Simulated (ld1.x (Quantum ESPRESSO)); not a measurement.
Building the PAW potential for No (Z = 102) (PBEsol, scalar-relativistic).

ld1.x (Quantum ESPRESSO) 7.5 was run on this input:

```
&input
   title='No', zed=102., rel=1, dft='PBESOL', iswitch=3,
   config='[Rn] 5f13 6d1 7s2 7p0',
   nld=4, rlderiv=3.00, eminld=-7.0, emaxld=5.0, deld=0.02
 /
 &inputp
   pseudotype=3, lpaw=.true., tm=.true., lloc=-1, rcloc=2.30,
   nlcc=.true.,
   which_augfun='PSQ', rmatch_augfun=0.70,
   file_pseudopw='No.UPF', file_wfcaegen='ae.wfc', file_wfcncgen='nc.wfc', file_beta='beta', file_chi='chi', file_wfcusgen='us.wfc'
 /
8
6S  1  0   2.00   0.00  2.00  2.40  0.0
7S  2  0   2.00   0.00  2.00  2.40  0.0
6P  2  1   6.00   0.00  2.10  2.75  0.0
7P  3  1   0.00   0.00  2.10  2.75  0.0
6D  3  2   1.00   0.00  1.90  2.40  0.0
6D  3  2   0.00   0.50  1.90  2.40  0.0
5F  4  3  13.00   0.00  0.70  0.85  0.0
5F  4  3   0.00   0.15  0.70  0.85  0.0
 &test
   configts(1)='5f13 6s2 6p6 6d1 7s2 7p0'
 /
```

Command:

```bash
ld1.x < No.in > No.out
```

Output (shortened: banner, matrices, multipoles, cross overlaps and the repeated all-electron block are left out):

```
Program LD1 v.7.5
     --------------------------- All-electron run ----------------------------

     No
     scalar relativistic calculation

     atomic number is102.00
     dft =PBESOL   lsd =0 sic =0 latt =0  beta=0.20 tr2=1.0E-14
     Exchange-correlation= PBESOL
                           (   1   4  10   8   0   0   0)
     mesh =1299 r(mesh) =  99.48702 a.u. xmin = -7.00 dx = 0.01250
     1 Ry =  13.60569312 eV, c = 137.03599908

     n l     nl                  e(Ry)          e(Ha)          e(eV)
     1 0     1S 1( 2.00)    -11056.6917     -5528.3458   -150433.9538
     2 0     2S 1( 2.00)     -2154.4089     -1077.2045    -29312.2270
     2 1     2P 1( 6.00)     -1709.3189      -854.6594    -23256.4680
     3 0     3S 1( 2.00)      -561.2315      -280.6157     -7635.9431
     3 1     3P 1( 6.00)      -440.7022      -220.3511     -5996.0590
     4 0     4S 1( 2.00)      -151.3004       -75.6502     -2058.5466
     4 1     4P 1( 6.00)      -112.1837       -56.0919     -1526.3373
     3 2     3D 1(10.00)      -353.7613      -176.8806     -4813.1673
     5 0     5S 1( 2.00)       -35.3066       -17.6533      -480.3712
     5 1     5P 1( 6.00)       -22.6837       -11.3419      -308.6280
     4 2     4D 1(10.00)       -79.0571       -39.5285     -1075.6263
     6 0     6S 1( 2.00)        -5.0548        -2.5274       -68.7745
     5 2     5D 1(10.00)       -11.2172        -5.6086      -152.6184
     4 3     4F 1(14.00)       -45.9807       -22.9903      -625.5993
     6 1     6P 1( 6.00)        -2.1526        -1.0763       -29.2882
     5 3     5F 1(13.00)        -0.8115        -0.4058       -11.0415
     6 2     6D 1( 1.00)        -0.1040        -0.0520        -1.4153
     7 0     7S 1( 2.00)        -0.3751        -0.1876        -5.1040
     7 1     7P 1( 0.00)        -0.0784        -0.0392        -1.0666

     final scf error:  6.3E-15 reached in  31 iterations

     Etot =  -73167.550465 Ry,  -36583.775233 Ha, -995495.238190 eV

     Ekin =   91059.582745 Ry,   45529.791373 Ha, 1238928.738738 eV
     Encl = -189879.759310 Ry,  -94939.879655 Ha,-2583445.735440 eV
     Eh   =   26779.754904 Ry,   13389.877452 Ha,  364357.127136 eV
     Exc  =   -1127.128804 Ry,    -563.564402 Ha,  -15335.368624 eV

     normalization and overlap integrals

     s(1S/1S) =  1.000000  <r> =   0.0116  <r2> =    0.0002  r(max) =   0.0066
     s(2S/2S) =  1.000000  <r> =   0.0486  <r2> =    0.0028  r(max) =   0.0408
     s(2P/2P) =  1.000000  <r> =   0.0469  <r2> =    0.0027  r(max) =   0.0360
     s(3S/3S) =  1.000000  <r> =   0.1259  <r2> =    0.0182  r(max) =   0.1165
     s(3P/3P) =  1.000000  <r> =   0.1329  <r2> =    0.0205  r(max) =   0.1225
     s(4S/4S) =  1.000000  <r> =   0.2698  <r2> =    0.0822  r(max) =   0.2592
     s(4P/4P) =  1.000000  <r> =   0.2960  <r2> =    0.0995  r(max) =   0.2830
     s(3D/3D) =  1.000000  <r> =   0.1216  <r2> =    0.0173  r(max) =   0.1003
     s(5S/5S) =  1.000000  <r> =   0.5444  <r2> =    0.3313  r(max) =   0.5221
     s(5P/5P) =  1.000000  <r> =   0.6208  <r2> =    0.4325  r(max) =   0.5916
     s(4D/4D) =  1.000000  <r> =   0.3057  <r2> =    0.1074  r(max) =   0.2830
     s(6S/6S) =  1.000000  <r> =   1.1924  <r2> =    1.5899  r(max) =   1.0915
     s(5D/5D) =  1.000000  <r> =   0.7147  <r2> =    0.5799  r(max) =   0.6538
     s(4F/4F) =  1.000000  <r> =   0.2946  <r2> =    0.1006  r(max) =   0.2435
     s(6P/6P) =  1.000000  <r> =   1.5315  <r2> =    2.6511  r(max) =   1.3331
     s(5F/5F) =  1.000000  <r> =   1.0195  <r2> =    1.2738  r(max) =   0.7788
     s(6D/6D) =  1.000000  <r> =   3.2618  <r2> =   13.4596  r(max) =   2.1171
     s(7S/7S) =  1.000000  <r> =   3.5064  <r2> =   13.9846  r(max) =   2.9301
     s(7P/7P) =  1.000000  <r> =   5.7935  <r2> =   39.2725  r(max) =   4.5382

     ------------------------ End of All-electron run ------------------------

     --------------------- Generating PAW atomic setup --------------------

      Generating local potential from pseudized AE potential:
      Matching radius rcloc =   2.3000

      Local pseudo, rcloc= 2.282 Estimated cut-off energy=     4.84 Ry

      Computing core charge for nlcc:

       r > 0.74 : true rho core
       r < 0.74 : rho core = a sin(br)/r    a=  70.20  b=   3.41

      Integrated core pseudo-charge :  22.11
      Wfc-us  6S rcutus= 2.399  Estimated cut-off energy=    10.25 Ry
      Wfc-us  7S rcutus= 2.399  Estimated cut-off energy=    20.73 Ry
      Wfc-us  6P rcutus= 2.718  Estimated cut-off energy=    11.84 Ry
      Wfc-us  7P rcutus= 2.718  Estimated cut-off energy=    22.09 Ry
      Wfc-us  6D rcutus= 2.399  Estimated cut-off energy=    19.44 Ry
      Wfc-us  6D rcutus= 2.399  Estimated cut-off energy=    21.05 Ry
      Wfc-us  5F rcutus= 0.839  Estimated cut-off energy=   217.64 Ry
      Wfc-us  5F rcutus= 0.839  Estimated cut-off energy=   219.60 Ry

     Required augmentation: PSQ   radius:    0.700000

     Q pseudized with Bessel functions
     Expected ecutrho=    1122.1554 due to l1=  3   l2=  3

     Estimated PAW energy =-1481.144098 Ryd

     ------------------- End of pseudopotential generation -------------------

     Computing logarithmic derivative in   2.98559
     Computing logarithmic derivative in   2.98559
     Computing the partial wave expansion
     R is outside the sphere for l=    0 j= 0.00
     R is outside the sphere for l=    0 j= 0.00
     R is outside the sphere for l=    1 j= 0.00
     R is outside the sphere for l=    1 j= 0.00
     R is outside the sphere for l=    2 j= 0.00
     R is outside the sphere for l=    2 j= 0.00
     R is outside the sphere for l=    3 j= 0.00
     R is outside the sphere for l=    3 j= 0.00

     ---------------------- Testing the pseudopotential ----------------------

     No
     scalar relativistic calculation

     atomic number is102.00   valence charge is 24.00
     dft = SLA  PW   PSX  PSC   lsd =0 sic =0 latt =0  beta=0.20 tr2=1.0E-14
     mesh =1299 r(mesh) =  99.48702 xmin = -7.00 dx = 0.01250

     n l     nl             e AE (Ry)        e PS (Ry)    De AE-PS (Ry)
     4 3     5F   1(13.00)       -0.81154       -0.81148       -0.00005
     1 0     6S   1( 2.00)       -5.05483       -5.05479       -0.00004
     2 1     6P   1( 6.00)       -2.15265       -2.15261       -0.00003
     3 2     6D   1( 1.00)       -0.10402       -0.10401       -0.00001
     2 0     7S   1( 2.00)       -0.37513       -0.37513       -0.00000
     3 1     7P   1( 0.00)       -0.07839       -0.07840        0.00000

     eps = 5.6E-15  iter =  8

     Etot =  -73167.550465 Ry,  -36583.775233 Ha, -995495.238190 eV
     Etotps = -1481.144098 Ry,    -740.572049 Ha,  -20151.992062 eV

     Ekin =     795.520961 Ry,     397.760480 Ha,   10823.614065 eV
     Encl =   -1534.154602 Ry,    -767.077301 Ha,  -20873.236722 eV
     Ehrt =     384.618493 Ry,     192.309246 Ha,    5233.001183 eV
     Ecxc =   -1127.128949 Ry,    -563.564474 Ha,  -15335.370589 eV
     (Ecc =     -66.148467 Ry,     -33.074233 Ha,    -899.995742 eV)

     ---------------------- End of pseudopotential test ----------------------
```

The ghost test of this file was not conclusive. Its overlap operator is not positive definite in a basis up to 400 Ry (lowest eigenvalue s -0.01, p -0.63), so the file is unfit for use: the generalised eigenproblem breaks down once the basis is large enough, and its test numbers describe a broken file.

Generation and configuration tests took about 2.4 s on one core of a shared server CPU.
